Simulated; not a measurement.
The rutherfordium ion Rf2+, 102 electrons, occupied as [Rn] 5f14 7s2. Calculated with a radial shooting solver on a logarithmic mesh with Libxc functionals: scalar-relativistic Kohn-Sham, BLYP, spin-unpolarised, spherical densities, point nucleus.

X-ray form factor f0, the Fourier transform of the density (f0(0) = 102):

| sin(theta)/lambda (1/angstrom) | f0 (electrons) |
|---|---|
| 0.05 | 100.903 |
| 0.1 | 97.940 |
| 0.15 | 93.827 |
| 0.2 | 89.199 |
| 0.25 | 84.432 |
| 0.3 | 79.721 |
| 0.4 | 70.922 |
| 0.5 | 63.362 |
| 0.6 | 57.111 |
| 0.8 | 47.668 |
| 1 | 40.899 |
| 1.25 | 34.597 |
| 1.5 | 29.596 |
| 2 | 21.764 |

Run time: the calculation behind this took 0.23 s (wall time) on one thread (processor not recorded).
